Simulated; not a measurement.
Lr2+, configuration [Rn] 5f14 7p1 (not the ground configuration). All-electron calculation, scalar-relativistic Kohn-Sham, RPBE, spin-polarised, spherical densities, point nucleus; open shells are filled with parallel spins first (spin-orbit coupling, left out, can overturn this in heavy ions). Program: a radial shooting solver on a logarithmic mesh with Libxc functionals.

Unscreened Slater integrals over Kohn-Sham orbitals (hartree). They are taken over the spin-up orbitals.

\begin{tabular}{lr}
integral & value \\ \hline
F0(7p,7p) & 0.22748 \\
F2(7p,7p) & 0.12760 \\
F0(7p,5f) & 0.29217 \\
F2(7p,5f) & 0.045410 \\
G2(7p,5f) & 0.011871 \\
G4(7p,5f) & 0.010553 \\
F0(7p,6p) & 0.28326 \\
F2(7p,6p) & 0.069028 \\
G0(7p,6p) & 0.012274 \\
G2(7p,6p) & 0.017026 \\
F0(7p,6s) & 0.28909 \\
G1(7p,6s) & 0.022715 \\
F0(5f,5f) & 0.92629 \\
F2(5f,5f) & 0.45878 \\
F4(5f,5f) & 0.29987 \\
F6(5f,5f) & 0.22041 \\
F0(5f,6p) & 0.69664 \\
F2(5f,6p) & 0.29404 \\
G2(5f,6p) & 0.17873 \\
G4(5f,6p) & 0.13347 \\
F0(5f,6s) & 0.82445 \\
G3(5f,6s) & 0.24598 \\
F0(6p,6p) & 0.60504 \\
F2(6p,6p) & 0.33101 \\
F0(6p,6s) & 0.66861 \\
G1(6p,6s) & 0.39999 \\
F0(6s,6s) & 0.76905 \\
\end{tabular}

Derived for the open shells (J is the average intra-shell exchange parameter used in DFT+U). 7p: J = F2/5 = 0.02552 hartree.

Timing: the run behind this needed 0.53 s of wall time on one thread (processor not recorded).
